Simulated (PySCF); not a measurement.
# Two-component Hartree-Fock for Db(84+) (dubnium, charge +84)

Start: [Ar] 3d3; 3d3/2 filled at m_j = -1/2, +1/2, +3/2. Calculated with PySCF 2.14 in an even-tempered Gaussian basis (14 s from 36 bohr⁻², ratio 2.8; 13 p from 47 bohr⁻², ratio 2.8; 8 d from 47 bohr⁻², ratio 2.8; 3 f from 150 bohr⁻², ratio 3): generalised Hartree-Fock with the X2C-1e Hamiltonian and a Gaussian nucleus; one run each with spin-orbit coupling (SO) switched off, then screened by Boettger's factors.

```csv
spinor shell,electrons,"ε, spin-free (eV)","ε, screened SO (eV)",weight of nominal j (screened SO),"rms radius, screened SO (bohr)"
1s1/2,2,-169491.7,-169290.0,1.000,0.0122
2s1/2,2,-39515.2,-39443.8,1.000,0.0497
2p1/2,2,-32690.7,-38505.1,1.000,0.0410
2p3/2,4,-32690.7,-30843.2,1.000,0.0521
3s1/2,2,-15150.8,-15128.4,1.000,0.124
3p1/2,2,-13213.2,-14760.5,1.000,0.116
3d3/2,3,-12061.0,-12269.6,1.000,0.115
```

(1) Where does 3p3/2 lie, and what is the 3p spin-orbit splitting (screened SO)?

```csv
quantity,spin-free,screened SO
E (hartree),-30554.14883,-30789.85366
M_J,3/2,3/2
⟨J²⟩,6.750,3.751
⟨L²⟩,12.000,7.614
⟨S²⟩,3.750,2.280
```

Each row is a mean over spinors that exchange with the open shell spreads, by up to 42.628 eV (3p1/2).

Breit and QED terms are absent; they matter most for the inner s and p1/2 levels.

Densities and radii are taken from the X2C orbitals without a picture-change correction, which distorts them close to the nucleus.

Without spin-orbit coupling the j labels of p, d and f shells carry no meaning; the spin-free column gives the mean over the occupied spinors of each nl shell, and its ⟨J²⟩ belongs to a mixture of degenerate components.

Results:

(1) At -12698.5 eV, 2061.9 eV above 3p1/2.

Time and hardware: of two timed runs behind this, the shorter needed 6.2 s of wall time and the longer 13 s, on one thread of Arm Neoverse V1. The hosts were shared with other jobs. Work shared with other runs, such as the integrals, isn't counted.
